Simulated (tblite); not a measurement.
Q: Give a GFN2-xTB geometry of `C([C@H]1C[Si@H](O)C1)C`.

A: 
```xyz
19
C5H12OSi angstrom
C      2.563   -0.226    0.276
C      1.376   -0.418   -0.662
C      0.155    0.377   -0.221
C     -1.051    0.236   -1.184
Si    -2.212   -0.248    0.254
O     -3.372    0.804    0.702
C     -0.497   -0.133    1.088
H      2.860    0.821    0.301
H      2.307   -0.532    1.287
H      3.414   -0.816   -0.056
H      1.113   -1.478   -0.706
H      1.661   -0.104   -1.669
H      0.440    1.428   -0.121
H     -1.272    1.145   -1.741
H     -0.884   -0.550   -1.918
H     -2.962   -1.492    0.234
H     -3.188    1.735    0.805
H     -0.379    0.550    1.928
H     -0.080   -1.089    1.396
```

Orientation and origin are arbitrary. Atoms count from 1 in this order. Si5 (oxygen-bound silicon) has angles from 76.6° to 121.4°. Of the pairs four or more bonds apart, C7···H9 is among the closest relative to their van der Waals radii: 2.84 Å, 98 % of the sum of Bondi's values. The 4 C–C bonds span 1.523 Å (C2–C3, drawn single) to 1.549 Å (C3–C4, drawn single), a spread of 0.026 Å. The 4-membered ring C3–C4–Si5–C7 has internal angles of 76.6° to 99.7° (sum 359°, against 360° for a flat polygon); it is slightly puckered (a soft mode that the optimisation may not have finished), 0.04 Å rms from its mean plane, widest ring torsion 6°.

Bonds between heavy atoms (Å): C1–C2 1.524, C2–C3 1.523, C3–C4 1.549, C4–Si5 1.910, Si5–O6 1.629, Si5–C7 1.911, C3–C7 1.549.

Structure optimised with GFN2-xTB, isolated species.

Point group: C1 (no symmetry element, even within 0.4 Å). Its GFN2-xTB frequencies are all real (lowest 27 cm⁻¹). One conformer, not necessarily the lowest (C1–C2–C3–C4 178°, C4–Si5–O6–H -45°). 3 starts were optimised and ended at 0.00, 0.00 and 0.03 kcal/mol (GFN2-xTB); the lowest of these is shown.

Time: 1.3 s of wall time. Hardware: an Arm Neoverse N1 with one thread, no GPU, shared host. This is the geometry optimisation.

All values are computed, not measured.
